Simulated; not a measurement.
Reactions of C$_{2}$H$_{10}$BNSi, SMILES `CB[SiH](C)N`.

Gas-phase electronic energies from the program, PBE0-D4/def2-TZVP geometries. CCSD(T)/CBS adds triple-zeta CCSD(T) − MP2 to the extrapolated MP2 energy (def2 sets, frozen cores). This one scheme is used for every species. Functionals use def2-TZVPP. Triplets are unrestricted, without spin–orbit coupling. Each species was taken in one conformer, which may not be the lowest.

```json
{"reaction": "`CB[SiH](C)N` → `CBC` + `N[SiH]`", "r2SCAN-D4 (kJ/mol)": "134"}
{"reaction": "`CB[SiH](C)N` + `O[SiH2][SiH3]` → `CO[SiH2][SiH3]` + `CB[SiH2]N`", "r2SCAN-D4 (kJ/mol)": "96"}
{"reaction": "`CB[SiH](C)N` + H–F → `CB[SiH](C)F` + NH₃", "r2SCAN-D4 (kJ/mol)": "-95"}
{"reaction": "`CB[SiH](C)N` → `CB[SiH2]N` + `[CH2]` (triplet)", "r2SCAN-D4 (kJ/mol)": "458"}
{"reaction": "`CB[SiH](C)N` + NH₃ → `CB[SiH](N)N` + CH₄", "r2SCAN-D4 (kJ/mol)": "-62"}
{"reaction": "`CB[SiH](C)N` + HCl → `C[SiH](N)BCl` + CH₄", "r2SCAN-D4 (kJ/mol)": "-104"}
{"reaction": "`CB[SiH](C)N` + NH₃ → `C[SiH](N)N` + `BC`", "r2SCAN-D4 (kJ/mol)": "-86"}
{"reaction": "`CB[SiH](C)N` + HCl → `C[SiH](N)Cl` + `BC`", "r2SCAN-D4 (kJ/mol)": "-146"}
{"reaction": "`CB[SiH](C)N` + `BNC` → `BN(C)BC` + `C[SiH2]N`", "r2SCAN-D4 (kJ/mol)": "-117"}
{"reaction": "`CB[SiH](C)N` + H₂ → `C[SiH2]N` + `BC`", "r2SCAN-D4 (kJ/mol)": "-37"}
```

(1) Give the CCSD(T)/CBS values in the same order. (An estimate is asked.)

Largest T1 diagnostic: 0.015, for `N[SiH]`.

Answers

(1) The program gave: 124, 96, -89, 479, -60, -101, -89, -144, -123, -42 kJ/mol.

Wall-clock times of runs on species here (2 to 15 atoms): PBE0-D4/def2-TZVPP single point (21 runs), 0.05 to 4.4 s each on 2 to 4 threads; PBE0-D4/def2-TZVP vibrational analysis (19 runs), 0.15 s to 9.6 min each on 2 to 4 threads, plus one NVIDIA H100 GPU for one of the runs. They ran on various AMD EPYC, Arm Neoverse and Intel Xeon processors (where recorded). Some hosts and some GPUs were shared with other jobs. The program was a development build.
